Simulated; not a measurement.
All-electron atom: Fr44+ in [Kr] 4d7. Method: Dirac Kohn-Sham, exchange-only PBE, spin-unpolarised, spherical densities, finite nucleus; open shells fill j = l - 1/2 first; Fermi nuclear charge, rms radius 5.6951 fm; computed with a radial shooting solver on a logarithmic mesh with Libxc functionals.

Normalised radial functions P(r) = r R(r) (large component), r in bohr:

r	3d3/2	4p3/2
0.0006522	0.0001	0.0026
0.0008291	0.0001	0.0040
0.001054	0.0002	0.0062
0.00134	0.0004	0.0097
0.001703	0.0007	0.0150
0.002165	0.0012	0.0232
0.002753	0.0020	0.0357
0.0035	0.0035	0.0544
0.004449	0.0062	0.0821
0.005656	0.0110	0.1226
0.00719	0.0195	0.1803
0.00914	0.0347	0.2599
0.01162	0.0616	0.3653
0.01477	0.1082	0.4964
0.01878	0.1873	0.6449
0.02387	0.3172	0.7876
0.0301	0.5131	0.8787
0.03827	0.8113	0.8599
0.04865	1.2187	0.6519
0.06185	1.7152	0.2100
0.07862	2.2243	-0.4148
0.09995	2.6060	-1.0155
0.1271	2.6918	-1.2481
0.1615	2.3788	-0.8097
0.2053	1.7330	0.2647
0.261	0.9944	1.4471
0.3318	0.4240	2.0156
0.4218	0.1245	1.6912
0.5363	0.0229	0.9130
0.6817	0.0023	0.3053
0.8667	0.0001	0.0575
1.102	0.0000	0.0053

3d3/2: eigenvalue -5082.6 eV, 0 radial nodes, <r> = 0.144 bohr, 90 % of the charge inside 0.222 bohr. 4p3/2: eigenvalue -2540.7 eV, 2 radial nodes at r = 0.0674, 0.195 bohr, <r> = 0.347 bohr, 90 % of the charge inside 0.496 bohr.

The run behind this took 0.1 s of wall time on one thread (processor not recorded).
